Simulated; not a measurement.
Spin states of [BrSi]+, started from a rough xTB geometry. Each multiplicity (1, 3) was relaxed separately, from its own PBE0/def2-TZVP geometry; that of the singlet:

```xyz
2

Si     0.0374    -0.0529    -1.0526
Br    -0.0374     0.0529     1.0526
```

Charge 1. Energies are electronic, without zero-point terms. Only these multiplicities were tried. The multiplicity alone is fixed; the spatial state is the one that the search reached.

Q: What spin state does frozen-core CCSD(T)/def2-TZVP (restricted for the singlet, unrestricted otherwise) prefer here?

A: Singlet < triplet. The singlet lies lowest; the triplet follows 81.3 kcal/mol above it.

```csv
state,ΔE (kcal/mol),<S²> of the reference,point group,bonding,Hessian
singlet,0.0,0.00,C∞v,same bonds,minimum
triplet,81.3,2.02,C∞v,same bonds,minimum
```

- singlet: Bonds (Å): Si1–Br2 2.112.
- triplet: Bonds (Å): Si1–Br2 2.159.
